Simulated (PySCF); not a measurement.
# SMILES C=C/C=C/CCC=C, C$_{8}$H$_{12}$

Molfile (atoms numbered from 1):
```
C8H12
     RDKit          3D

 20 19  0  0  0  0  0  0  0  0999 V2000
   -3.4029   -2.0593    0.2716 C   0  0  0  0  0  0  0  0  0  0  0  0
   -2.7125   -0.9365    0.1021 C   0  0  0  0  0  0  0  0  0  0  0  0
   -1.3864   -0.8827   -0.4687 C   0  0  0  0  0  0  0  0  0  0  0  0
   -0.7115    0.2502   -0.6576 C   0  0  0  0  0  0  0  0  0  0  0  0
    0.6598    0.3457   -1.2365 C   0  0  0  0  0  0  0  0  0  0  0  0
    1.6466    0.9893   -0.2463 C   0  0  0  0  0  0  0  0  0  0  0  0
    1.8793    0.1028    0.9346 C   0  0  0  0  0  0  0  0  0  0  0  0
    3.0581   -0.3758    1.2839 C   0  0  0  0  0  0  0  0  0  0  0  0
   -3.0022   -3.0169   -0.0178 H   0  0  0  0  0  0  0  0  0  0  0  0
   -4.3900   -2.0636    0.7008 H   0  0  0  0  0  0  0  0  0  0  0  0
   -3.1402    0.0128    0.3994 H   0  0  0  0  0  0  0  0  0  0  0  0
   -0.9445   -1.8302   -0.7502 H   0  0  0  0  0  0  0  0  0  0  0  0
   -1.1606    1.1938   -0.3706 H   0  0  0  0  0  0  0  0  0  0  0  0
    1.0225   -0.6451   -1.5173 H   0  0  0  0  0  0  0  0  0  0  0  0
    0.6240    0.9653   -2.1381 H   0  0  0  0  0  0  0  0  0  0  0  0
    2.5930    1.1884   -0.7525 H   0  0  0  0  0  0  0  0  0  0  0  0
    1.2313    1.9433    0.0919 H   0  0  0  0  0  0  0  0  0  0  0  0
    0.9920   -0.1516    1.5002 H   0  0  0  0  0  0  0  0  0  0  0  0
    3.9525   -0.1370    0.7308 H   0  0  0  0  0  0  0  0  0  0  0  0
    3.1865   -1.0197    2.1372 H   0  0  0  0  0  0  0  0  0  0  0  0
  1  2  2  0
  2  3  1  0
  3  4  2  0
  4  5  1  0
  5  6  1  0
  6  7  1  0
  7  8  2  0
  1  9  1  0
  1 10  1  0
  2 11  1  0
  3 12  1  0
  4 13  1  0
  5 14  1  0
  5 15  1  0
  6 16  1  0
  6 17  1  0
  7 18  1  0
  8 19  1  0
  8 20  1  0
M  END
```

The calculation used GIAO HF/pcSseg-1 magnetisability, rotational g tensor and spin-rotation constants, non-relativistic, gas phase in PySCF. Geometry: GFN2-xTB.

Question: Give the nuclear spin-rotation constants along the inertial axes (H = +C I·J) beside the isotropic shieldings.

Answer: Rotational constants 4.1656, 0.8412, 0.7431 GHz. A star marks the isotopologue with that one atom substituted, in its own axes.
```csv
atom,isotope,Caa (kHz),Cbb (kHz),Ccc (kHz),mean (kHz),σ (ppm)
H9,1H,-0.432,-0.074,0.045,-0.154,26.8
H10,1H,0.108,-0.089,-0.040,-0.007,26.9
H11,1H,-0.410,-0.075,0.058,-0.142,25.6
H12,1H,-0.408,-0.075,0.055,-0.143,25.8
H13,1H,-0.420,-0.075,0.049,-0.149,26.3
H14,1H,-0.462,-0.081,0.011,-0.177,30.4
H15,1H,-0.449,0.028,-0.080,-0.167,29.8
H16,1H,-0.046,-0.068,-0.070,-0.061,30.1
H17,1H,-0.450,-0.081,0.010,-0.173,30.2
H18,1H,0.078,-0.042,-0.062,-0.009,26.0
H19,1H,0.074,-0.052,-0.064,-0.014,26.9
H20,1H,-0.450,0.073,-0.084,-0.153,27.0
C1,13C*,1.278,0.142,0.285,0.568,71.7
C2,13C*,1.383,0.163,0.331,0.626,48.5
C3,13C*,1.314,0.174,0.318,0.602,54.0
C4,13C*,1.384,0.178,0.315,0.626,50.0
C5,13C*,0.654,0.134,0.114,0.300,158.7
C6,13C*,0.655,0.127,0.117,0.300,159.4
C7,13C*,1.436,0.391,0.127,0.651,46.9
C8,13C*,1.141,0.345,0.124,0.536,73.7
```
For the geometry as given, no vibrational averaging.

Question: How do the rotational constants and the g tensor change when H9, H10, H11, H12, H13, H14, H15, H16, H17, H18, H19, H20 are replaced by deuterium?

Answer: Constants 3.2452, 0.7252, 0.6422 GHz; g -0.0224, -0.0037, -0.0057, against -0.0284, -0.0042, -0.0068 before.

The PySCF run behind this (20 atoms in its input) took 19 s of wall time on one thread of Arm Neoverse V1, with a peak memory of 0.94 GiB. The host was shared with other jobs, which can slow a run.
